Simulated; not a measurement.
Reactions of CH₅FN₂OW (`C[O][W](=[NH])(=[NH])[F]`).

Program: an electronic-structure code. Geometries: PBE0-D4/def2-TZVP. ΔE: electronic, gas phase. CBS: MP2 limit from def2 TZ/QZ plus the TZ coupled-cluster correction, frozen cores. This one scheme is used for every species. DFT in def2-TZVPP. Triplets are unrestricted, without spin–orbit coupling. def2 core potentials past Kr. For Mg, W outer-core shells are correlated without core-valence functions, which leaves a few kJ/mol of doubt a bond. One conformer a species, not always the lowest.

```
                                                                                   reaction  CCSD(T)/CBS(def2) (kcal/mol)
                      `C[O][W](=[NH])(=[NH])[F]` + HCl → `[NH]=[W](=[NH])([F])[Cl]` + CH₃OH                             ?
                     `C[O][W](=[NH])(=[NH])[F]` + CH₃OH → `C[O][W](=[NH])(=[NH])[O]C` + H–F                           4.2
`C[O][W](=[NH])(=[NH])[F]` + `[NH2][Mg][OH]` → `C[O][W](=[NH])(=[NH])[OH]` + `[NH2][Mg][F]`                          -7.6
                `C[O][W](=[NH])(=[NH])[F]` → `[CH2]` (triplet) + `[NH]=[W](=[NH])([OH])[F]`                          92.7
                     `C[O][W](=[NH])(=[NH])[F]` + CH₄ → `[CH3][W](=[NH])(=[NH])[F]` + CH₃OH                          26.2
```

**Question.** Fill in the missing values. (Estimate.)

**Answer.** The program gave: `C[O][W](=[NH])(=[NH])[F]` + HCl → `[NH]=[W](=[NH])([F])[Cl]` + CH₃OH: -5.9 kcal/mol.

Largest T1 diagnostic: 0.020, for `[NH]=[W](=[NH])([OH])[F]`.

Wall-clock times of runs on species here (2 to 15 atoms): PBE0-D4/def2-TZVPP single point (13 runs), 0.15 to 4.6 s each on 2 to 4 threads, plus one NVIDIA H100 GPU for one of the runs; PBE0-D4/def2-TZVP vibrational analysis (13 runs), 1.2 s to 4.1 min each on 2 to 4 threads, plus one NVIDIA H100 GPU for one of the runs. They ran on various AMD EPYC and Arm Neoverse processors (where recorded). Some hosts and some GPUs were shared, so the times are rough. The program was a development build.
